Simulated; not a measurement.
Values are calculated unless marked as measured or tabulated.
Task: These are the eigenvalues of the occupied orbitals of an atom or ion with whole-number occupations (hartree). Code: a radial shooting solver on a logarithmic mesh with Libxc functionals. Model: Dirac Kohn-Sham, relativistic LDA (MacDonald-Vosko exchange, VWN5 correlation), spin-unpolarised, spherical densities, finite nucleus; Fermi nuclear charge, rms radius of each element as measured or else 0.836 A^(1/3) + 0.57 fm.

orbital  eigenvalue
1s1/2     -3841.560
2s1/2     -748.6502
2p1/2     -723.6684
2p3/2     -612.3364
3s1/2     -224.4482
3p1/2     -213.0234
3p3/2     -187.4294
3d3/2     -168.8990
3d5/2     -163.5504
4s1/2     -89.89606
4p1/2     -84.78605
4p3/2     -77.41097
4d3/2     -69.18381
4d5/2     -67.71117
4f5/2     -57.34421

Which element is it, and in what charge state? The configuration may be excited. Open shells, if any, fill j = l - 1/2 first.

Result: Z = 88, radium, charge +37: Ra37+ in [Kr] 4d10 4f5. The list shows which subshells hold electrons but not how many an open one holds; the 1s level, -3841.6 hartree, gives Z - s = 87.7 by -(Z - s)^2/2, which with screening and relativity narrows Z to a few neighbours, and the depths of the outer levels then fix element, charge and occupations together.

Cost: the calculation behind this took 0.16 s of wall time on one thread (processor not recorded).
